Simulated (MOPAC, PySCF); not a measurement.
The scaffold BH2-X carries different groups X. Gas-phase values, no solvent. One relaxed conformer stands for each flexible species; it need not be the lowest. Strings in code marks are SMILES.

Quantity: vertical ionisation energy (energy after one electron is removed minus that of the parent at the parent's geometry), in eV.

Level 1: M06-2X/def2-TZVP (PySCF)
Level 2: PBE-D3(BJ)/def2-TZVP // M06-2X/def2-TZVP (PySCF)
Level 3: minus the HOMO energy of M06-2X/def2-TZVP (PySCF)
Level 4: minus the HOMO energy of PM6 // M06-2X/def2-TZVP (MOPAC)

```json
[
 {"species": "`BC#C`", "level 1": "10.69", "level 2": "10.38", "level 3": "9.32", "level 4": "10.49"},
 {"species": "`BC(F)F`", "level 1": "12.06", "level 2": "11.18", "level 3": "10.67", "level 4": "11.87"},
 {"species": "`BF`", "level 1": "12.69", "level 2": "12.09", "level 3": "10.83", "level 4": "11.41"},
 {"species": "`BN(C)C`", "level 1": "9.69", "level 2": "9.48", "level 3": "8.68", "level 4": "9.66"},
 {"species": "`BNC`", "level 1": "10.35", "level 2": "10.19", "level 3": "9.18", "level 4": "10.26"},
 {"species": "`BBr`", "level 1": "10.87", "level 2": "10.57", "level 3": "9.42", "level 4": "10.32"},
 {"species": "`BC#CC`", "level 1": "9.90", "level 2": "9.51", "level 3": "8.68", "level 4": "9.94"},
 {"species": "`BS(C)=O`", "level 1": "9.00", "level 2": "8.91", "level 3": "7.97", "level 4": "8.17"},
 {"species": "`BO`", "level 1": "12.00", "level 2": "11.45", "level 3": "10.28", "level 4": "10.89"},
 {"species": "`BC(C)C`", "level 1": "10.75", "level 2": "10.21", "level 3": "9.60", "level 4": "10.51"},
 {"species": "`B`", "level 1": "13.21", "level 2": "12.91", "level 3": "11.26", "level 4": "11.72"},
 {"species": "`BC(=O)O`", "level 1": "10.85", "level 2": "10.54", "level 3": "9.77", "level 4": "10.87"}
]
```
